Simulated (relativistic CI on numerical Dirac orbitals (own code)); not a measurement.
What each ingredient does to the levels of Lr⁷⁴⁺

Base calculation: Dirac-Coulomb-Breit CI, separate exchange-only KLI orbitals for each configuration, QED by a radiative potential, unscaled Slater integrals.

CI space (outside the closed core [Ar]): 3d10 4s, 3d10 4p, 3d10 4d, 3d10 4f, 3d10 5s, 3d10 5p, 3d10 5d, 3d10 5f, 3d10 5g, 3d9 4s2, 3d9 4p2, 3d8 4s 4p2, 3d10 6s, 3d9 4p 4d, 3d10 6p, 3d9 4s 4p, 3d10 6d, 3d9 4p 4f, 3d8 4s 4d2, 3d10 6f, 3d9 4d2, 3d8 4s 4f2, 3d9 4d 4f, 3d10 7s, 3d9 4s 4d, 3d9 4f2, 3d9 4s 4f, 3d10 8s, 3d8 4s2 4p, 3d9 4s 5s, 3d8 4s2 4d, 3d8 4s2 4f, 3d9 4s 5p, 3d8 4s 4p 4d, 3d9 4s 5d, 3d9 4s 5f. Levels of other configurations are missing.

Variants: (1) one mean potential for all configurations. Shifts of the energy above 3d10 4s 2S_1/2, in eV, for the lowest level and the first level of each name with at least 55 % of one term (blank where a level changes its place among those of its configuration and J or its character, or is not in the variant):

| Level | Base | Δ(1) |
| --- | --- | --- |
| 3d10 4s 2S_1/2 | 0.00 | 0.00 |
| 3d10 4p 2P°_1/2 | 182.84 | +0.02 |
| 3d10 4p 2P°_3/2 | 785.68 | +0.02 |
| 3d10 4d 2D_3/2 | 1037.57 | -0.16 |
| 3d10 4d 2D_5/2 | 1154.15 | -0.16 |
| 3d10 4f 2F°_5/2 | 1413.29 | -0.53 |
| 3d10 4f 2F°_7/2 | 1449.89 | -0.53 |
| 3d10 5s 2S_1/2 | 2545.16 | -0.64 |
| 3d10 5p 2P°_1/2 | 2633.80 | -0.56 |
| 3d10 5p 2P°_3/2 | 2921.58 | -0.59 |
| 3d10 5d 2D_3/2 | 3043.72 | -0.66 |
| 3d10 5d 2D_5/2 | 3101.29 | -0.66 |
| 3d10 5f 2F°_5/2 | 3217.84 | -0.83 |
| 3d10 5f 2F°_7/2 | 3238.05 | -0.83 |

At this charge energies of transitions that change n are usually good to better than 1 %, and those within a shell (Δn = 0) to a few per cent.

Ionisation energy from the two ground configurations alone: base 6388.1 eV. The NIST ASD value (theoretical) is 6390 eV.

LS names give the leading component of a level, which can be under half, so a name can repeat, a term be missing and a line seem to break the LS rules.

Timing: of two timed runs behind this, the shorter needed 4.3 s of wall time and the longer 5.1 s, on one thread (processor not recorded).
